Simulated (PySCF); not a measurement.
# Does the structure fit the spectrum?

A compound C7H10OSi gives the data below (simulated from a calculation) and was assigned the structure `c1coc([C@@H]2CC[SiH2]2)c1`.

13C{1H} NMR (computed): δ 155.8 (CH, 2C), 136.0 (CH, 2C), 73.3 (CH2), 58.0 (CH2), 14.4 (CH2).

1H NMR (400 MHz, computed): δ 7.24 (m, 2H), 6.25 (d, 2H), 3.99 (m, 2H), 3.77 (s, 2H), 1.23 (m, 2H).

Theoretical values (PySCF): NMR shieldings at PBE0/pcSseg-1/GIAO, geometry: GFN2-xTB. No solvent, no relativistic terms, rapidly exchanging positions averaged, one conformer.

Scale: 1H (σ = 31.72 ppm), 13C (σ = 186.93 ppm) against TMS (reference shieldings calculated alike).

Q: Compare with the shifts computed for the proposed structure, pairing carbons in order of shift.

A: Atom-mapped SMILES (the numbers label the heavy atoms): `[cH:1]1[cH:2][o:3][c:4]([C@@H:5]2[CH2:6][CH2:7][SiH2:8]2)[cH:9]1` (H(Xn): hydrogen on atom n).

| atom | computed for proposal | given list | difference |
| --- | --- | --- | --- |
| C4 | 163.8 | 155.8 | +8.0 |
| C2 | 145.3 | 155.8 | -10.5 |
| C1 | 117.3 | 136.0 | -18.7 |
| C9 | 109.5 | 136.0 | -26.5 |
| C6 | 30.2 | 73.3 | -43.1 |
| C5 | 29.8 | 58.0 | -28.2 |
| C7 | 6.2 | 14.4 | -8.2 |

The rms difference is 23.8 ppm and the largest -43.1 ppm at C6 (sp3 CH2 in a ring). The proposal also would give 7 carbon signals, not 5. The carbon types in order of shift don't match either: C, CH, CH, CH, CH2, CH, CH2 for the proposal against CH, CH, CH, CH, CH2, CH2, CH2 in the data. The proposal doesn't fit.

Q: Which isomer fits?

A: `InChI=1S/C7H10OSi/c1-2-5-9(4-1)6-3-8-7-9/h1-2,4-5H,3,6-7H2`.

Carbon types of the structure: 4 × CH, 3 × CH2, which accounts for all hydrogens. δC 155.8, 136.0: alkene CH; as expected for a trigonal carbon in a double bond. δC 73.3: sp3 CH2 bonded to O; the inductive effect lowers its shielding. δC 58.0: sp3 CH2 bonded to O and Si; deshielded by the electronegative neighbour. δH 3.77: hydrogen on an sp3 CH2 bonded to O and Si; its carbon carries O, an electronegative neighbour.

Other isomers checked: C=C(C#C[SiH2]C)C(C)=O (rms 24.7 ppm).

The data come from this structure; uniqueness wasn't tested.

Shifts are as computed. Against solution values, carbons near 30 ppm lie about +3 ppm off and those near 130 ppm about +5 ppm. Of 1309 compounds with measured shifts, 239 miss one by over three times the rms of a fit or turn the order of signals round; such compounds aren't used in these exercises. No couplings were computed; multiplicities are counted from neighbouring protons, with m where these are inequivalent, close in shift, in a saturated or five-membered ring or joined by F or P, and br s for small geminal =CH2 splittings.

Timing: 3 timed runs behind this (PBE0/pcSseg-1 NMR shielding; inputs of 19 atoms) took 43 to 74 s of wall time each, on one thread of Arm Neoverse N1 or Arm Neoverse V2. The hosts were shared, so the times are rough.
